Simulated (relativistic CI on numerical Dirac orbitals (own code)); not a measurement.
Method of calculation: Dirac-Coulomb-Breit CI, orbitals from a KLI potential per configuration, QED by a radiative potential, unscaled Slater integrals (own radial code, finite nucleus).

The strongest absorption lines from the ground level of an ion, among the configurations computed and to levels below about 301 eV (vacuum wavelength in Å, gf): 42.109 (0.095), 42.221 (0.11), 42.684 (0.95), 43.217 (0.072), 43.322 (0.092), 43.473 (0.34), 43.741 (0.051), 43.874 (0.12).

Problem. Which ion is it?
A. Rn38+
B. Rn36+
C. Hg32+
D. Bi35+

Solution. A. Rn38+ has 48 electrons and the ground level 4s²4p⁶4d¹⁰4f² ³H4; the strongest line goes to 4s²4p⁶4d⁹4f³ ³I°5. The pattern of lines fixes the number of electrons, and along that sequence the line energies rise steadily with the charge (about as its square where n changes within one kind of shell, about linearly where n is kept but much faster in heavy ions where fine structure, which grows about as Z⁴, sets the gap, and irregularly where shells cross), which fixes Z. Configurations outside the model, such as inner-shell arrays, can give stronger lines. At this charge energies of transitions that change n are usually good to better than 1 %, and those within a shell (Δn = 0) to a few per cent. Terms inside the open d or f shell come out 10 to 20 % too wide with unscaled integrals.

LS names give the leading component of a level, which can be under half, so a name can repeat, a term be missing and a line seem to break the LS rules.

Timing: the calculation behind this took 1.7 s on one thread (processor not recorded).
